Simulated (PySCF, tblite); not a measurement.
Isomers of C5H13FSi. Calculated harmonic vibrations of the isolated species, GFN2-xTB (tblite), most abundant isotopes, no scaling. Errors from tens to a few hundred cm⁻¹ against measured bands are possible. Modes of hydrogen on silicon can be 10 to 20 % off. One conformer each.

Electronic energies: PBE0/pcSseg-1 single points on the GFN2-xTB geometries (PySCF, gas phase).

```
               SMILES  electronic energy, lowest = 0 (kJ/mol)
  C[SiH2][C@@H](C)CCF                                   193.2
   C[C@H](F)CCC[SiH3]                                   205.0
CC(C)[SiH2][C@@H](C)F                                   214.9
       CCC[Si@H](F)CC                                     0.0
 CC(C)[C@H](F)C[SiH3]                                   206.9
```

Task: How do GFN2-xTB zero-point energies change the relative energies?

Result: 
```tsv
SMILES	ZPE (kJ/mol)	of it from modes above 1550 cm⁻¹	electronic (kJ/mol)	with ZPE, lowest = 0 (kJ/mol)	lowest mode (cm⁻¹)	rings
CCC[Si@H](F)CC	445.0	229.2	0.0	0.0	40	0
C[SiH2][C@@H](C)CCF	436.6	223.6	193.2	184.9	58	0
C[C@H](F)CCC[SiH3]	431.7	219.4	205.0	191.7	49	0
CC(C)[C@H](F)C[SiH3]	432.2	220.2	206.9	194.0	71	0
CC(C)[SiH2][C@@H](C)F	435.9	224.7	214.9	205.7	22	0
```

The zero-point energies span 13.3 kJ/mol, from `C[C@H](F)CCC[SiH3]` to `CCC[Si@H](F)CC`. The order is unchanged.

Task: And how do the electronic energies of GFN2-xTB itself compare?

Result: `CCC[Si@H](F)CC` 0.0; `C[SiH2][C@@H](C)CCF` 166.1; `C[C@H](F)CCC[SiH3]` 134.1; `CC(C)[C@H](F)C[SiH3]` 126.2; `CC(C)[SiH2][C@@H](C)F` 173.9 kJ/mol, lowest = 0. Against the energies above, taken from the same isomer `CCC[Si@H](F)CC`, the largest difference is 80.7 kJ/mol.

Task: What do entropy and thermal enthalpy add at 298.15 K and 1 bar (rigid rotor, harmonic oscillator, one conformer each)?

Result: 
```tsv
SMILES	point group	symmetry number	S (J/(mol K))	H − H(0) (kJ/mol)	ZPE + H − H(0) − TS (kJ/mol)
CCC[Si@H](F)CC	C1	1	430.3	30.54	347.3
C[SiH2][C@@H](C)CCF	C1	1	411.7	29.52	343.4
C[C@H](F)CCC[SiH3]	C1	1	417.0	29.44	336.8
CC(C)[C@H](F)C[SiH3]	C1	1	402.8	28.79	340.8
```

Not tabulated: `CC(C)[SiH2][C@@H](C)F` (lowest mode only 22 cm⁻¹).

Wall time of the runs with 20 atoms in the input: PBE0/pcSseg-1 NMR shielding in PySCF (5 runs), 43 to 71 s each. They ran on one thread of Arm Neoverse N1 or Arm Neoverse V1. The times give a sense of scale. The hosts were shared, so the times are rough.
